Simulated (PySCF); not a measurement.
## Rn: ionisation energy

Rn [Rn] (1S) → Rn+ [Xe] 4f14 5d10 6s2 6p5 (2P), as a difference of total energies. All numbers are calculated (PySCF 2.14, scalar relativity through the core potential, in aug-cc-pwCVDZ-PP with ECP60MDF). Correlated levels: valence and next inner shell: nothing frozen outside the core potential. The calculations carry no spin-orbit coupling.

```tsv
method	ionisation energy (eV)	difference from reference (eV)
UHF	10.873	+0.125
MP2 (valence and next inner shell)	11.638	+0.890
SCS-MP2 (valence and next inner shell)	11.532	+0.784
CCSD (valence and next inner shell)	11.474	+0.726
CCSD(T) (valence and next inner shell)	11.505	+0.757
```

Reference: 10.748 eV (measured; NIST Atomic Spectra Database, ionization energies).

The reference lies between the lowest fine-structure levels, while these numbers refer to the centres of the terms.

Errors of the correlated levels include the incompleteness of this basis.
